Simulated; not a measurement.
Cm24+, configuration [Xe] 4f14 5d4 (the NIST ground configuration).

Method: scalar-relativistic Kohn-Sham, exchange-only LDA, spin-polarised, spherical densities, point nucleus; open shells are filled with parallel spins first (spin-orbit coupling, left out, can overturn this in heavy ions); computed with a radial shooting solver on a logarithmic mesh with Libxc functionals.

Energy parts (hartree):
| part | energy |
|---|---|
| total | -30986.6957 |
| kinetic | 37265.8295 |
| electron-nucleus | -77624.7550 |
| Hartree | 9834.8796 |
| exchange | -462.6498 |

Orbitals (lengths in bohr, moments of r in powers of bohr; r(max) is where P^2 peaks; r(90%) holds 90 % of the orbital's charge):
| orbital | occ. | eigenvalue (hartree) | r(max) | <1/r> | <r^2> | r(90%) |
|---|---|---|---|---|---|---|
| 1s up | 1 | -4758.406 | 0.007493 | 133.3 | 0.0002311 | 0.0238 |
| 1s down | 1 | -4758.404 | 0.007493 | 133.3 | 0.0002311 | 0.0238 |
| 2s up | 1 | -922.2322 | 0.04514 | 31.40 | 0.003434 | 0.0840 |
| 2s down | 1 | -922.1874 | 0.04514 | 31.40 | 0.003434 | 0.0840 |
| 2p up | 3 | -757.4780 | 0.03910 | 25.51 | 0.003150 | 0.0830 |
| 2p down | 3 | -757.4379 | 0.03910 | 25.51 | 0.003149 | 0.0830 |
| 3s up | 1 | -252.0305 | 0.1281 | 11.52 | 0.02200 | 0.204 |
| 3s down | 1 | -252.0049 | 0.1281 | 11.52 | 0.02200 | 0.204 |
| 3p up | 3 | -206.7919 | 0.1321 | 9.883 | 0.02403 | 0.215 |
| 3p down | 3 | -206.7651 | 0.1321 | 9.883 | 0.02402 | 0.215 |
| 3d up | 5 | -170.3521 | 0.1081 | 9.124 | 0.02006 | 0.203 |
| 3d down | 5 | -170.3154 | 0.1081 | 9.124 | 0.02006 | 0.203 |
| 4s up | 1 | -81.26670 | 0.2842 | 5.061 | 0.1000 | 0.426 |
| 4s down | 1 | -81.22084 | 0.2842 | 5.060 | 0.10000 | 0.425 |
| 4p up | 3 | -66.45362 | 0.3058 | 4.398 | 0.1179 | 0.465 |
| 4p down | 3 | -66.40667 | 0.3058 | 4.399 | 0.1178 | 0.464 |
| 4d up | 5 | -52.55736 | 0.3079 | 3.981 | 0.1271 | 0.491 |
| 4d down | 5 | -52.50253 | 0.3080 | 3.983 | 0.1269 | 0.490 |
| 4f up | 7 | -38.19845 | 0.2638 | 3.656 | 0.1208 | 0.495 |
| 4f down | 7 | -38.14187 | 0.2638 | 3.659 | 0.1203 | 0.494 |
| 5s up | 1 | -33.62154 | 0.5744 | 2.411 | 0.3884 | 0.826 |
| 5s down | 1 | -33.41018 | 0.5730 | 2.420 | 0.3866 | 0.824 |
| 5p up | 3 | -28.56313 | 0.6328 | 2.120 | 0.4724 | 0.913 |
| 5p down | 3 | -28.32393 | 0.6313 | 2.126 | 0.4709 | 0.912 |
| 5d up | 4 | -23.39202 | 0.6885 | 1.882 | 0.5690 | 1.01 |
| 5d down | 0 | -23.14100 | 0.6869 | 1.885 | 0.5684 | 1.01 |

The highest occupied level is 5d up at -636.53 eV. The density falls to 0.001 e/bohr^3 at r = 1.61 bohr. For comparison, the ionisation energy in NIST's Atomic Spectra Database is 657 eV (theoretical). In exact Kohn-Sham theory the highest level is minus the ionisation energy, but local and semilocal functionals leave it too shallow, through self-interaction and a potential that decays too fast; potentials with the right tail come closer.

Run time: the run behind this took 0.37 s of wall time on one thread (processor not recorded).
